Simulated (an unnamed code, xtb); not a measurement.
Breaking the Al1–H2 bond in CH5AlO (SMILES C[O][AlH2]) (multiplicity 1 held, fragments rigid). Energies count from the point at 1.571 Å.
Geometry at that point (charge 0, multiplicity 1):
```xyz
8

Al    -0.484     0.898     0.626
H     -0.453     1.218     2.164
H     -1.221     1.773    -0.463
O      0.340    -0.492     0.134
C      0.562    -1.131    -1.101
H      0.088    -0.601    -1.935
H      1.635    -1.194    -1.299
H      0.162    -2.148    -1.070
```

```
level                                    energy at R = 5.028 Å (kcal/mol)  cost
---------------------------------------  --------------------------------  ----
GFN2-xTB                                                           104.77     -
R-HF/cc-pV(D+d)Z                                                   160.28     -
U-HF/cc-pV(D+d)Z                                                    68.64     -
R-MP2/cc-pV(D+d)Z                                                  117.61     -
U-MP2/cc-pV(D+d)Z                                                   82.02     -
R-SCS-MP2/cc-pV(D+d)Z                                              110.15     -
U-SCS-MP2/cc-pV(D+d)Z                                               84.82     -
R-CCSD/cc-pV(D+d)Z                                                  91.74     -
U-CCSD/cc-pV(D+d)Z                                                  85.51     -
R-CCSD(T)/cc-pV(D+d)Z                                               78.61     -
U-CCSD(T)/cc-pV(D+d)Z                                               85.42     -
SC-NEVPT2 on CASSCF(2,2)/cc-pV(D+d)Z                                81.90    ×1
FIC-MRCISD on CASSCF(2,2)/cc-pV(D+d)Z                               84.35     -
FIC-MRCISD+Q on CASSCF(2,2)/cc-pV(D+d)Z                             85.66    ×1
```

The rows run from 68.64 (U-HF/cc-pV(D+d)Z) to 160.28 kcal/mol (R-HF/cc-pV(D+d)Z). In cc-pV(D+d)Z the value moves R-HF 160.28, R-MP2 117.61, R-CCSD 91.74, R-CCSD(T) 78.61, a shift of -81.67 from R-HF to R-CCSD(T). At this length restricted coupled cluster breaks down: R-CCSD ends too high and R-CCSD(T) too low beside U-CCSD(T) (85.42) and FIC-MRCISD+Q (85.66), which is a failure of the method on a closed-shell reference and not the bond's true energy.

Restricted levels (R-, RO-) in cc, def2 and unpolarised 6-31G sets keep to the state of the molecule at rest. U- levels take the lowest unrestricted solution at each point, which mixes spins at long bonds. Active spaces are followed from a long bond inwards. Levels need not reach the same state.

Correlated levels freeze the cores.

Doubts at one or more of the structures used: a restricted determinant that unrestricted orbitals would lower (R-HF/cc-pV(D+d)Z, R-MP2/cc-pV(D+d)Z, R-SCS-MP2/cc-pV(D+d)Z, R-CCSD/cc-pV(D+d)Z, R-CCSD(T)/cc-pV(D+d)Z); a spin-contaminated determinant (U-HF/cc-pV(D+d)Z, U-MP2/cc-pV(D+d)Z, U-SCS-MP2/cc-pV(D+d)Z, U-CCSD/cc-pV(D+d)Z, U-CCSD(T)/cc-pV(D+d)Z); other coupled-cluster roots lie near (R-CCSD/cc-pV(D+d)Z, R-CCSD(T)/cc-pV(D+d)Z); T1 above 0.05 (R-CCSD/cc-pV(D+d)Z, R-CCSD(T)/cc-pV(D+d)Z).

Run with the unnamed code (Gaussian basis) for Hartree–Fock, density functionals and correlated methods; xtb for the GFN methods. Values without a source in brackets are computed. The GFN methods have no spin term and hold the electronic entropy of 300 K.

Costs are rough ratios of core time to FIC-NEVPT4(SD) on CASSCF(2,2)/cc-pV(D+d)Z (about 2.5 s over the structures, on one shared machine); a dash marks a level with no comparable run of its own.

The unnamed code is a quantum-chemistry and plane-wave program.
